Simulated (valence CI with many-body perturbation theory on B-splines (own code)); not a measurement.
Forbidden lines of Hs4+

Level of theory: configuration interaction combined with many-body perturbation theory (CI+MBPT): four valence electrons over a frozen Dirac-Fock core [Rn] 5f14, radial functions for each j: 9 s, 9 p, 10 d, 8 f, 5 g, 3 h, 1 i, with the one-electron correlation potential Σ1 (screened to all orders), the two-electron term Σ2, the three-electron term Σ3, Breit, model QED; selected single and double excitations, second order for the rest, scaled by the run's own slope (own B-spline code, finite nucleus).

No measured spectrum was set against this ion. As an estimate, terms of the open shell hold to 2 to 4 % of their energy, and close levels can change places; different configurations can be misplaced against each other by 1,000 to 8,000 cm⁻¹. Core correlation moves these levels by up to 15000 cm⁻¹, and in measured spectra 5 to 20 % of such shifts remained as error; rates that hang on mixing are uncertain with them.

Lines 51 to 100 of 119 in falling wavelength, among levels below 93150 cm⁻¹, chosen from the decays that carry over 1 % of a level's rate. Wavelengths and rates use the calculated energies, so an error of 2000 cm⁻¹ moves a line at 6159 Å by 12 % and its rate by three times that or more. Electric multipoles are in the length gauge, E1 and E2 with the static RPA response of the core. S is in atomic units (e²a₀⁴ for E2 and M2, e²a₀⁶ for E3), for M1 in squared Bohr magnetons. Weak lines are less certain than strong ones. Lines between different terms over intervals too small for the method are left out, as are lines whose strength nearly cancels.

Levels are named by their leading jj configuration (3d3/2^4 stands for four electrons in 3d with j = 3/2), which in mixed levels can hold well under half, so a name can repeat and another be missing. Letters in brackets count levels of one name in rising energy.

| λ vac (Å) | Upper | Lower | Type | A (s⁻¹) | S (a.u.) |
| --- | --- | --- | --- | --- | --- |
| 6159 | (6d3/2^2 6d5/2^2) J=3 [a] | (6d3/2^3 6d5/2) J=2 | M1 | 3.62e+01 | 2.20e+00 |
| 6155 | (6d3/2^2 6d5/2^2) J=4 [c] | (6d3/2^2 6d5/2^2) J=4 [a] | M1 | 6.14e+01 | 4.77e+00 |
| 5969 | (6d3/2^2 6d5/2^2) J=2 [c] | (6d3/2^2 6d5/2^2) J=2 [a] | M1 | 4.33e+00 | 1.71e-01 |
| 5857 | (6d3/2^3 7s) J=2 | (6d3/2^3 6d5/2) J=1 | M1 | 5.81e+00 | 2.16e-01 |
| 5811 | (6d3/2^2 6d5/2^2) J=1 | (6d3/2^3 6d5/2) J=2 | M1 | 6.91e+01 | 1.51e+00 |
| 5752 | (6d3/2^2 6d5/2 7s) J=2 [b] | (6d3/2^2 6d5/2^2) J=1 | M1 | 5.73e+00 | 2.02e-01 |
| 5705 | (6d3/2^2 6d5/2 7s) J=3 [a] | (6d3/2^3 6d5/2) J=3 | M1 | 2.48e+00 | 1.20e-01 |
| 5672 | (6d3/2^2 6d5/2^2) J=5 | (6d3/2^3 6d5/2) J=4 | M1 | 4.31e+01 | 3.21e+00 |
| 5611 | (6d3/2^2 6d5/2^2) J=2 [b] | (6d3/2^3 7s) J=1 | M1 | 1.07e+00 | 3.50e-02 |
| 5485 | (6d3/2 6d5/2^3) J=3 [a] | (6d3/2^2 6d5/2^2) J=3 [a] | M1 | 8.52e+01 | 3.65e+00 |
| 5425 | (6d3/2^2 6d5/2 7s) J=3 [a] | (6d3/2^3 6d5/2) J=4 | M1 | 6.99e+00 | 2.90e-01 |
| 5406 | (6d3/2^2 6d5/2 7s) J=2 [a] | (6d3/2^3 6d5/2) J=3 | M1 | 8.19e+00 | 2.40e-01 |
| 5264 | (6d3/2^2 6d5/2^2) J=0 | (6d3/2^3 6d5/2) J=1 | M1 | 2.25e+02 | 1.22e+00 |
| 5107 | (6d3/2^2 6d5/2 7s) J=1 [a] | (6d3/2^3 7s) J=2 | M1 | 5.61e+00 | 8.31e-02 |
| 4970 | (6d3/2^3 6d5/2) J=2 | (6d3/2^4) J=0 | E2 | 2.63e-01 | 3.56e+00 |
| 4929 | (6d3/2^2 6d5/2^2) J=4 [b] | (6d3/2^3 6d5/2) J=3 | M1 | 6.72e+00 | 2.68e-01 |
| 4888 | (6d3/2^2 6d5/2^2) J=6 | (6d3/2^3 6d5/2) J=4 | E2 | 3.56e-02 | 1.15e+00 |
| 4855 | (6d3/2 6d5/2^3) J=3 [a] | (6d3/2^2 6d5/2^2) J=2 [a] | M1 | 1.08e+02 | 3.22e+00 |
| 4802 | (6d3/2^2 6d5/2^2) J=2 [c] | (6d3/2^3 7s) J=2 | M1 | 1.09e+01 | 2.24e-01 |
| 4753 | (6d3/2^2 6d5/2^2) J=2 [b] | (6d3/2^3 6d5/2) J=3 | M1 | 1.46e+01 | 2.91e-01 |
| 4729 | (6d3/2^2 6d5/2^2) J=2 [a] | (6d3/2^3 6d5/2) J=1 | M1 | 1.02e+02 | 2.00e+00 |
| 4724 | (6d3/2^2 6d5/2 7s) J=3 [a] | (6d3/2^3 6d5/2) J=2 | M1 | 2.90e+00 | 7.95e-02 |
| 4654 | (6d3/2^2 6d5/2^2) J=3 [b] | (6d3/2^3 6d5/2) J=3 | M1 | 8.80e-01 | 2.30e-02 |
| 4517 | (6d3/2^2 6d5/2 7s) J=2 [a] | (6d3/2^3 6d5/2) J=2 | M1 | 2.28e+00 | 3.89e-02 |
| 4517 | (6d3/2^2 6d5/2 7s) J=2 [a] | (6d3/2^3 6d5/2) J=2 | E2 | 9.75e-01 | 8.18e+00 |
| 4466 | (6d3/2^2 6d5/2^2) J=3 [b] | (6d3/2^3 6d5/2) J=4 | M1 | 3.62e+01 | 8.36e-01 |
| 4466 | (6d3/2^2 6d5/2^2) J=3 [b] | (6d3/2^3 6d5/2) J=4 | E2 | 7.85e-01 | 8.72e+00 |
| 4440 | (6d3/2^2 6d5/2 7s) J=1 [a] | (6d3/2^3 7s) J=1 | M1 | 1.74e+01 | 1.70e-01 |
| 4440 | (6d3/2^2 6d5/2 7s) J=1 [a] | (6d3/2^3 7s) J=1 | E2 | 8.11e-01 | 3.75e+00 |
| 4208 | (6d3/2^2 6d5/2^2) J=2 [c] | (6d3/2^3 7s) J=1 | M1 | 5.27e+00 | 7.28e-02 |
| 4179 | (6d3/2^2 6d5/2^2) J=4 [b] | (6d3/2^3 6d5/2) J=2 | E2 | 5.42e-01 | 5.55e+00 |
| 4054 | (6d3/2 6d5/2^3) J=3 [a] | (6d3/2^3 7s) J=2 | M1 | 2.16e+01 | 3.74e-01 |
| 4052 | (6d3/2^2 6d5/2^2) J=2 [b] | (6d3/2^3 6d5/2) J=2 | M1 | 2.47e+01 | 3.04e-01 |
| 4033 | (6d3/2^2 6d5/2 7s) J=2 [b] | (6d3/2^3 7s) J=2 | M1 | 5.31e+01 | 6.45e-01 |
| 3980 | (6d3/2^2 6d5/2^2) J=3 [b] | (6d3/2^3 6d5/2) J=2 | M1 | 4.63e+00 | 7.57e-02 |
| 3971 | (6d3/2^2 6d5/2 7s) J=4 [a] | (6d3/2^3 6d5/2) J=3 | E2 | 1.01e+00 | 8.02e+00 |
| 3971 | (6d3/2^2 6d5/2 7s) J=4 [a] | (6d3/2^3 6d5/2) J=3 | M1 | 4.20e-01 | 8.78e-03 |
| 3885 | (6d3/2^2 6d5/2 7s) J=1 [a] | (6d3/2^3 6d5/2) J=3 | E2 | 2.95e+00 | 6.99e+00 |
| 3834 | (6d3/2^2 6d5/2 7s) J=4 [a] | (6d3/2^3 6d5/2) J=4 | E2 | 1.70e+00 | 1.13e+01 |
| 3771 | (6d3/2^2 6d5/2 7s) J=5 | (6d3/2^3 6d5/2) J=3 | E2 | 1.46e+00 | 1.09e+01 |
| 3707 | (6d3/2^3 7s) J=1 | (6d3/2^4) J=0 | M1 | 1.82e+00 | 1.03e-02 |
| 3706 | (6d3/2^2 6d5/2^2) J=2 [c] | (6d3/2^3 6d5/2) J=3 | M1 | 5.35e+01 | 5.05e-01 |
| 3647 | (6d3/2^2 6d5/2 7s) J=5 | (6d3/2^3 6d5/2) J=4 | E2 | 3.60e+00 | 2.28e+01 |
| 3606 | (6d3/2^2 6d5/2 7s) J=2 [b] | (6d3/2^3 7s) J=1 | M1 | 6.85e+01 | 5.96e-01 |
| 3586 | (6d3/2^2 6d5/2^2) J=2 [c] | (6d3/2^3 6d5/2) J=4 | E2 | 3.13e+00 | 8.29e+00 |
| 3586 | (6d3/2^2 6d5/2^2) J=4 [c] | (6d3/2^3 6d5/2) J=3 | M1 | 4.35e+01 | 6.69e-01 |
| 3516 | (6d3/2^2 6d5/2 7s) J=3 [a] | (6d3/2^3 6d5/2) J=1 | E2 | 3.11e+00 | 1.04e+01 |
| 3473 | (6d3/2^2 6d5/2^2) J=4 [c] | (6d3/2^3 6d5/2) J=4 | M1 | 4.96e+00 | 6.93e-02 |
| 3470 | (6d3/2^2 6d5/2 7s) J=4 [a] | (6d3/2^3 6d5/2) J=2 | E2 | 2.66e+00 | 1.07e+01 |
| 3404 | (6d3/2^2 6d5/2 7s) J=1 [a] | (6d3/2^3 6d5/2) J=2 | M1 | 1.92e+01 | 8.43e-02 |

Timing: the run behind this took 7.2 min of wall time on one thread of Intel Xeon at 2.3 GHz. The host was shared with other jobs, which can slow a run.
